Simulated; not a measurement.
`BB(C)I` + H–F → `BB(C)F` + HI at 500 K and 1 bar (ligand exchange at a B–I bond).

Gas-phase electronic energies from the program, PBE0-D4/def2-TZVP geometries. CBS: MP2 limit from def2 TZ/QZ plus the TZ coupled-cluster correction, frozen cores. This one scheme is used for every species. Elements past krypton have def2 core potentials. For I outer-core shells are correlated without core-valence functions, which leaves a few kJ/mol of doubt a bond. Close contacts that the SMILES don't draw, and that count in the energies: I···B 2.66 Å in `BB(C)I`.

```tsv
species	CCSD(T)/CBS energy (Eh)	H − E (kJ/mol)	S (J/(mol·K))
`BB(C)I`	-388.09126	200.4	401.5
H–F	-100.39570	39.4	188.7
`BB(C)F`	-190.46407	203.2	369.8
HI	-298.03592	28.6	221.6
```

H − E and S are ideal-gas, rigid-rotor, harmonic terms from PBE0-D4/def2-TZVP, for one conformer and one mirror image of each species. 1 Eh = 2625.50 kJ/mol, R = 8.31446 J/(mol·K).

Q: By hand: ΔE, ΔH, ΔS and ΔG.

A: ΔE = (-190.46407) + (-298.03592) − (-388.09126) − (-100.39570) = -0.01303 Eh = -34.2 kJ/mol. Δ(H − E) = 203.2 + 28.6 − 200.4 − 39.4 = -8.0, so ΔH = -42.2 kJ/mol. ΔS = 369.8 + 221.6 − 401.5 − 188.7 = 1.2 J/(mol·K). ΔG = -42.2 − 500 × (1.2)/1000 = -42.8 kJ/mol.

Q: By hand: the equilibrium constant, and the temperature at which ΔG would vanish if ΔH and ΔS stayed fixed.

A: log₁₀ K = −ΔG/(RT ln 10) = 4.5. ΔH and −TΔS have one sign here, so there is no such temperature.

The number of gas molecules stays the same, so ΔS is small and ΔH decides. A doubt of 5 kJ/mol in ΔE shifts log₁₀ K by 0.5 here. Other conformers and mirror images would add mixing entropy, several J/(mol·K) or more a flexible species. Modes under 60 cm⁻¹, often nearly free rotors, make the harmonic entropy too high. These are equilibria of isolated gas molecules and say nothing of rates. Largest T1 diagnostic: 0.012 (customary marks: 0.02 for closed shells, 0.045 for open ones).

ΔS is within the doubt of such terms, so its sign, and with it that verdict, could turn.

Wall times of runs on species here (2 to 9 atoms): PBE0-D4/def2-TZVP relaxation (4 runs), 0.76 to 50 s each; PBE0-D4/def2-TZVP vibrational analysis (4 runs), 1.2 s to 1.8 min each. They ran on 2 threads of AMD EPYC 7B13 or Intel Xeon 6975P-C (where recorded). Some hosts were shared, and the program was a development build.
